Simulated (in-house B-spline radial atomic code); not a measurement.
Bk³⁺: [Xe] 4f14 5d10 5f9 6s2 (6p1/2)1 (6p3/2)4 (with a hole in an inner shell)

Method: Dirac-Kohn-Sham PBE, spherical fractional occupations, Fermi nucleus of rms radius 5.81532 fm. Calculated with an all-electron radial atomic-structure program (B-spline basis).

Screening seen three ways: the hydrogenic charge with the same mean radius, Z_r = [3n² - l(l+1)]/(2<r>), the one with the same energy, Z_e = n√(-2ε), and Slater's rules. Values are occupation-weighted means over j. An effective charge above Z reflects the relativistic contraction of the inner shells.

```csv
shell,electrons,ε (eV),<r> (bohr),Z_r,Z_e,Slater
1s,2,-131730,0.01261,119.00,98.40,96.70
2s,2,-25132,0.05203,115.32,85.96,92.85
2p,6,-20981,0.04906,101.92,78.54,92.85
3s,2,-6470.2,0.1358,99.42,65.42,85.75
3p,6,-5310.7,0.1401,89.21,59.27,85.75
3d,10,-4178.9,0.1295,81.11,52.58,75.85
4s,2,-1717.9,0.2937,81.73,44.95,69.25
4p,6,-1333.4,0.3161,72.75,39.60,69.25
4d,10,-915.2,0.33,63.64,32.81,57.85
4f,14,-514.74,0.322,55.90,24.60,46.45
5s,2,-410.13,0.6022,62.27,27.45,39.35
5p,6,-286.4,0.6756,54.02,22.94,39.35
5d,10,-148.32,0.791,43.62,16.51,25.85
6s,2,-81.192,1.322,40.85,14.66,11.95
6p,5,-49.7,1.652,32.09,11.47,11.95
5f,9,-30.55,1.183,26.64,7.49,16.20
```

The least bound orbital is 5f7/2 at -29.89 eV, while the most diffuse is 6p3/2 (<r> = 1.699 bohr against 1.197 bohr): energy order and size order differ.

For the 1s electron the small component carries 14.4 % of the norm, the zero-frequency Breit interaction raises the level by 616.5 eV, self-energy by 436.3 eV, and vacuum polarisation lowers it by 118 eV.

Cost: the calculation behind this needed 1.4 s of wall time on one thread (processor not recorded).
